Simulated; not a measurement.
Fractional charge and spin in the 6p shell of radium: the spin-up occupation runs from 2 to 3 and the spin-down occupation from 2 to 3; the fullest corner is Ra+, [Hg] 7s(up 0.5, down 0.5) 6p(up 3, down 3). All-electron calculation, scalar-relativistic Kohn-Sham, LDA (Slater exchange, Perdew-Wang correlation), spin-polarised, spherical densities, finite nucleus; Fermi nuclear charge, rms radius of each element as measured or else 0.836 A^(1/3) + 0.57 fm. Program: a radial shooting solver on a logarithmic mesh with Libxc functionals. Energy (eV) above the fullest corner. The planes named below are the two flat planes that join the four corners, with an edge along up + down = one added electron.

\begin{tabular}{lrrrrr}
down \ up & 2 & 2.25 & 2.5 & 2.75 & 3 \\ \hline
2 & 64.345 & 54.060 & 44.413 & 35.395 & 26.998 \\
2.25 & 54.060 & 44.453 & 35.473 & 27.113 & 19.364 \\
2.5 & 44.413 & 35.473 & 27.152 & 19.439 & 12.327 \\
2.75 & 35.395 & 27.113 & 19.439 & 12.363 & 5.876 \\
3 & 26.998 & 19.364 & 12.327 & 5.876 & 0.000 \\
\end{tabular}

Corners above the fullest one (they belong to Ra2+ and the next ion): (up 3, down 2) 26.998 eV, (up 2, down 3) 26.998 eV, (up 2, down 2) 64.345 eV. With half an added electron in each spin the energy lies 0.154 eV from the planes, and with half an added electron in spin up alone -1.259 eV. The planes are only a guide here: the flat-plane condition holds for ground states with one frontier orbital, while this shell lies below other occupied shells, so the corners above the fullest one are inner-hole states and not the ground states of those ions.

Run times: 15 timed runs behind this took 0.38 to 0.42 s of wall time each (median 0.39 s), on one thread of Arm Neoverse N1. The hosts were shared, so the times are rough.
